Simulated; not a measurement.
Basis-set extrapolation for CH4F2OSi2, SMILES `O[SiH]1[SiH2]C1(F)F` (PBE0-D4/def2-TZVP geometry, frozen core, the Gaussian-basis code of the program). Multiplicity 1, RHF reference.

|  | def2-TZVPP | def2-QZVPP |
| --- | --- | --- |
| HF | -891.911083 | -891.942929 |
| MP2 correlation | -1.133462 | -1.231025 |
| CCSD(T) correlation | -1.213138 | not run |

Energies in hartree. Use E(X) = E(∞) + A·exp(−7.88·√X) for Hartree–Fock and E(X) = E(∞) + B·X^(−2.97) for correlation, with X = 3 and 4, and add CCSD(T) minus MP2 of the smaller set to the MP2 limit.

Task: What is the CCSD(T) energy at the basis-set limit?

Result: HF limit: -891.942929 + (-0.031846) × 0.13774 = -891.94732. MP2 limit: -1.231025 + (-0.097563) × 0.74074 = -1.30329. Higher-order term: -1.213138 − (-1.133462) = -0.07968. Total: -893.33029 hartree, 541.0 kJ/mol below CCSD(T)/def2-TZVPP.

Wall times of runs on this molecule (10 atoms): PBE0-D4/def2-TZVPP single point, 2 s; CCSD(T)/def2-TZVPP single point, 1.7 min. They ran on 4 threads of AMD EPYC 9R45. The hosts were shared with other jobs. The program was a development build.
